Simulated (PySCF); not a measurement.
CH7AlO, neutral, multiplicity 1.

```xyz
10

Al     0.6607     0.0906     0.0000
H      1.4002    -0.3090     1.3684
H      1.4002    -0.3090    -1.3684
C     -0.5428     1.6494     0.0000
H     -1.1941     1.6801     0.8911
H      0.0372     2.5903     0.0000
H     -1.1941     1.6801    -0.8911
O     -0.6029    -1.5277     0.0000
H     -0.4794    -2.0921     0.7788
H     -0.4794    -2.0921    -0.7788
```

Coordinates come from a B3LYP-D3(BJ)/def2-SVP optimisation.

These are B3LYP/pcSseg-1 run with PySCF values and carry that method's errors. Non-relativistic, no solvent.

Question: Give the absolute GIAO shielding of each atom: isotropic value and principal components (ppm). (The exact figures need the calculation; the answer reports its results.)

Answer: 
```json
[
 {"atom": "Al1", "σ(iso)": "375.7", "σ11": "330.3", "σ22": "386.5", "σ33": "410.3", "span": "80.0"},
 {"atom": "H2", "σ(iso)": "27.1", "σ11": "24.0", "σ22": "26.1", "σ33": "31.2", "span": "7.1"},
 {"atom": "H3", "σ(iso)": "27.1", "σ11": "24.0", "σ22": "26.1", "σ33": "31.2", "span": "7.1"},
 {"atom": "C4", "σ(iso)": "189.2", "σ11": "181.6", "σ22": "186.3", "σ33": "199.6", "span": "18.0"},
 {"atom": "H5", "σ(iso)": "31.7", "σ11": "28.1", "σ22": "29.1", "σ33": "38.0", "span": "10.0"},
 {"atom": "H6", "σ(iso)": "32.0", "σ11": "28.5", "σ22": "28.5", "σ33": "39.1", "span": "10.7"},
 {"atom": "H7", "σ(iso)": "31.7", "σ11": "28.1", "σ22": "29.1", "σ33": "38.0", "span": "10.0"},
 {"atom": "O8", "σ(iso)": "305.3", "σ11": "271.7", "σ22": "304.6", "σ33": "339.6", "span": "68.0"},
 {"atom": "H9", "σ(iso)": "28.5", "σ11": "20.8", "σ22": "23.6", "σ33": "41.2", "span": "20.4"},
 {"atom": "H10", "σ(iso)": "28.5", "σ11": "20.8", "σ22": "23.6", "σ33": "41.2", "span": "20.4"}
]
```
